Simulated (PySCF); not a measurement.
## Structure from NMR data

Molecular formula: C3H12OSi2. Simulated spectra:

¹H NMR (400 MHz, computed): δ 4.95 (s, 3H), 4.08 (m, 1H), 3.95 (m, 1H), 3.72 (m, 1H), 1.47 (d, 3H), 0.26 (m, 3H).

¹³C{¹H} NMR (computed): δ 66.0 (CH), 21.5 (CH3), -8.5 (CH3).

All values are calculated (PySCF 2.14.0 with density-fitted response routines): geometry from GFN2-xTB, shielding tensors at PBE0/pcSseg-1 (GIAO). In vacuum, rapidly exchanging positions averaged, non-relativistic Hamiltonian, a single conformation.

Chemical shifts δ = σref − σ; TMS for ¹H (31.72 ppm) and ¹³C (186.93 ppm), all at this level.

Task: Choose the structure that fits.
A. C[SiH2][C@@H](C)O[SiH3]
B. C[Si](C)(C)O[SiH3]
C. CC(C)[SiH2]O[SiH3]

Result: A. 

- Rings plus π bonds: 0.
- 3 carbon signals for 3 carbons: no two carbons are equivalent.
- Carbon types of the structure: 1 × CH, 2 × CH3, leaving 5 H on heteroatoms.
- δC 66.0: sp3 CH bonded to O and Si; the inductive effect lowers its shielding.
- δC 21.5: methyl carbon; a saturated carbon with 1 carbon neighbour and no heteroatom attached.
- δC -8.5: methyl carbon bonded to Si; an electropositive neighbour leaves it electron-rich and shielded.
- δH 3.72: hydrogen on an sp3 CH bonded to O and Si; its carbon carries O, which withdraws density.
- δH 0.26: hydrogen on a methyl carbon bonded to Si; an electropositive neighbour shields it, as in TMS itself.

The others: CC(C)[SiH2]O[SiH3] would give 2 carbon signals, not 3; C[Si](C)(C)O[SiH3] would give 1 carbon signal, not 3.

Shifts are as computed. Against solution values, carbons near 30 ppm lie about +3 ppm off and those near 130 ppm about +5 ppm. Of 1211 compounds with measured shifts, 218 miss one by over three times the rms of a fit or turn the order of signals round; such compounds aren't used in these exercises. Multiplicities follow the n + 1 count of equivalent neighbours, as no J values were calculated; m marks all less simple cases, F and P coupling included.

Cost: 3 timed runs behind this (PBE0/pcSseg-1 NMR shielding; inputs of 18 atoms) took 23 to 44 s of wall time each, on one thread of Arm Neoverse N1 or Arm Neoverse V1 (where recorded). Some hosts were shared with other jobs, which can slow a run.
